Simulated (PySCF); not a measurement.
C4H10Si (SMILES C=C[SiH2]CC), singlet, at a GFN2-xTB geometry; PySCF with HF/6-31G, IEF-PCM(water).

This input is right and runs as meant.

The PySCF input:
```python
from pyscf import gto, scf, solvent

mol = gto.Mole()
mol.atom = '''
    Si   -0.04863295   -0.03392680   -0.59641575
    C    -1.62563457   -0.64258953    0.23383653
    C    -2.80645148   -0.05218014    0.14474510
    C     1.32320277    0.08295584    0.72152377
    C     2.66104537    0.52891534    0.14371689
    H    -0.27374982    1.28137124   -1.20827468
    H     0.35458638   -0.99557403   -1.63431775
    H    -1.55560532   -1.54962252    0.82409816
    H    -3.69075999   -0.43417453    0.63331103
    H    -2.94347908    0.85099106   -0.42759435
    H     1.45371545   -0.88685872    1.20624791
    H     1.02593772    0.78035288    1.50763887
    H     2.57160265    1.50971786   -0.31796000
    H     3.42323562    0.58683366    0.91981709
    H     3.00240512   -0.17067095   -0.61607972
'''
mol.basis = '6-31g'
mol.verbose = 4
mol.build()

mf = scf.RHF(mol)
mf = mf.PCM()
mf.with_solvent.method = 'IEF-PCM'
mf.with_solvent.eps = 78.3553
mf.kernel()
```

It converges to -446.08612 Eh.

Edit:
```diff
 mf.with_solvent.method = 'IEF-PCM'
-mf.with_solvent.eps = 78.3553
+mf.with_solvent.eps = 1.78
 mf.kernel()
```

### Question
What does the program do after this edit?

### Answer
The optical dielectric constant of water was typed for the static one. The run ends without an error, but with the wrong result: -446.08442 Eh against -446.08612 Eh for the correct input (1.07 kcal/mol).

Edit:
```diff
 mf = mf.PCM()
-mf.with_solvent.method = 'IEF-PCM'
+mf.with_solvent.method = 'IEFPCM-SMD'
 mf.with_solvent.eps = 78.3553
```

### Question
What happens when this is run?

### Answer
The model's name is misspelt. The program stops before any SCF cycle: `RuntimeError: Unknown implicit solvent model: IEFPCM-SMD`.

Edit:
```diff
 mf = scf.RHF(mol)
-mf = mf.PCM()
-mf.with_solvent.method = 'IEF-PCM'
-mf.with_solvent.eps = 78.3553
+mf.PCM()
 mf.kernel()
```

### Question
Predict the outcome of the edited job.

### Answer
mf.PCM() returns a new object, which wasn't kept. The run ends without an error, but with the wrong result: -446.08363 Eh against -446.08612 Eh for the correct input (1.56 kcal/mol).
